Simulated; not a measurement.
Program: an electronic-structure code. Geometries: PBE0-D4/def2-TZVP. ΔE: electronic, gas phase. CCSD(T)/CBS is the MP2 limit (def2-TZVPP, def2-QZVPP) plus CCSD(T) − MP2 in def2-TZVPP, frozen cores. Functionals use def2-TZVPP. B3LYP here is the variant with VWN-RPA as its local correlation; programs differ in this. Scalar relativity is left out up to krypton. Each species was taken in one conformer, which may not be the lowest.

Reaction (redistribution): `C[SiH2][SiH2]F` + `FC[NH][ZnH]` → `C[SiH2][NH][ZnH]` + `FC[SiH2]F`

```
             level  ΔE (kJ/mol)  difference from CCSD(T)/CBS
            PBE-D4        -61.0                         26.2
           PBE0-D4        -68.8                         18.4
          B3LYP-D4        -79.1                          8.1
           ωB97X-V        -77.4                          9.8
            B2PLYP        -83.2                          4.0
            r2SCAN        -78.1                          9.1
              PBE0        -67.2                         20.0
             B3LYP        -75.8                         11.4
     HF/def2-TZVPP        -91.2                         -4.0
    MP2/def2-TZVPP        -93.0                         -5.8
SCS-MP2/def2-TZVPP        -92.0                         -4.8
   CCSD/def2-TZVPP        -85.7                          1.5
CCSD(T)/def2-TZVPP        -84.0                          3.2
    MP2/def2-QZVPP        -95.4                         -8.2
      HF/CBS(def2)        -93.2                         -6.0
     MP2/CBS(def2)        -96.2                         -9.0
       CCSD(T)/CBS        -87.2                            0
```

Largest T1 diagnostic among the species: 0.015.

The D4 term adds −3.3 kJ/mol with B3LYP and −1.6 kJ/mol with PBE0; it sums over pairs of atoms, weighted by their polarisabilities, and B3LYP, whose exchange is more repulsive, gets the larger term. From PBE to PBE0 (25 % exact exchange), in def2-TZVPP and without D4, ΔE moves by −8.2 kJ/mol.

CCSD(T)/CBS has its own doubt, a few kJ/mol, so smaller differences from it don't rank the levels.

Wall-clock times of runs on species here (8 to 11 atoms): PBE-D4/def2-TZVPP single point (4 runs), 1.1 to 2.6 s each; PBE0-D4/def2-TZVPP single point (4 runs), 1.3 to 3.2 s each; wB97X-V/def2-TZVPP single point (4 runs), 3 to 8.5 s each; MP2/def2-QZVPP single point (2 runs), 14 to 18 s each; CCSD(T)/def2-TZVPP single point (2 runs), 68 to 78 s each; PBE0-D4/def2-TZVP vibrational analysis (3 runs), 95 s to 2.6 min each. They ran on 2 to 4 threads of various AMD EPYC, Arm Neoverse and Intel Xeon processors. The hosts were shared with other jobs. The program was a development build.
